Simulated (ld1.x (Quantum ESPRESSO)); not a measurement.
An odd input for ld1.x (Quantum ESPRESSO) 7.5 (plutonium (Pu))

Command:

```bash
ld1.x < Pu.in > Pu.out
```

Input:

```
&input
   title='Pu', zed=94., rel=1, dft='PBE', iswitch=3,
   config='[Rn] 5f6 6d0 7s1.5 7p0',
   nld=4, rlderiv=3.25, eminld=-4.0, emaxld=5.0, deld=0.02
 /
 &inputp
   pseudotype=2, tm=.true., lloc=2,
   nlcc=.true., rcore=1.15,
   file_pseudopw='Pu.UPF', file_wfcaegen='ae.wfc', file_wfcncgen='nc.wfc', file_beta='beta', file_chi='chi'
 /
4
7S  1  0   1.50   0.00  3.00  3.00  0.0
6P  2  1   6.00   0.00  2.30  2.30  0.0
5F  4  3   6.00   0.30  1.70  1.70  0.0
6D  3  2   0.00   0.00  2.35  2.35  0.0
 &test
   configts(1)='5f6 6p6 6d0 7s1.5 7p0'
 /
```

This is an input that runs to its end, with one change: an energy typed for the occupied state 5F. The unchanged file is no sound one. Note: ghost state, extra bound levels that the all-electron valence spectrum of the same l lacks: s at -5.2 eV. A true bound ghost makes a file unfit for plane-wave use.

Problem. How does the run end?

Solution. The program refuses the input: "ld1_readin: unbound states must be empty".

```
Program LD1 v.7.5

 %%%%%%%%%%%%%%%%%%%%%%%%%%%%%%%%%%%%%%%%%%%%%%%%%%%%%%%%%%%%%%%%%%%%%%%%%%%%%%
     Error in routine ld1_readin (1):
     unbound states must be empty
 %%%%%%%%%%%%%%%%%%%%%%%%%%%%%%%%%%%%%%%%%%%%%%%%%%%%%%%%%%%%%%%%%%%%%%%%%%%%%%

     stopping ...
```
